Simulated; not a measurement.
Valence configurations of neutral americium (all share [Rn]). Method: Dirac Kohn-Sham, BLYP, spin-unpolarised, spherical densities, finite nucleus; open shells fill j = l - 1/2 first; Fermi nuclear charge, rms radius 5.9048 fm; computed with a radial shooting solver on a logarithmic mesh with Libxc functionals. Energies are relative to 5f7 7s2; eigenvalues in eV.

| valence | E (eV) | e(5f5/2) | e(5f7/2) | e(6d3/2) | e(7p1/2) | e(7s1/2) |
|---|---|---|---|---|---|---|
| 5f7 7s2 | 0.000 | -2.549 | -1.416 | - | - | -3.766 |
| 5f6.5 6d0.5 7s2 | 0.322 | -4.123 | -2.942 | -1.749 | - | -4.024 |
| 5f6 6d1 7s2 | 1.207 | -5.764 | - | -2.178 | - | -4.241 |
| 5f7 7s1.5 7p0.5 | 1.286 | -3.132 | -1.997 | - | -1.520 | -4.137 |
| 5f7 6d1 7s1 | 2.512 | -1.998 | -0.871 | -1.048 | - | -3.603 |
| 5f7 7s1 7p1 | 2.618 | -3.677 | -2.539 | - | -1.764 | -4.473 |
| 5f7 7s0.5 7p1.5 | 3.994 | -4.193 | -3.052 | - | -1.987 | -4.782 |
| 5f7 6d2 | 5.096 | -1.705 | -0.584 | -0.965 | - | - |

NIST lists [Rn] 5f7 7s2 as the ground configuration; this level of theory agrees among the configurations tried. The energies are those of spherical spin-averaged densities, not of single terms. No valid solution was reached for [Rn] 5f7.5 6d0.5 7s1; [Rn] 5f7.5 7s1.5.

Timing: 10 timed runs behind this (2 unconverged or failed) lasted 0.23 to 2.2 s of wall time each (median 0.25 s), on one thread (processor not recorded).
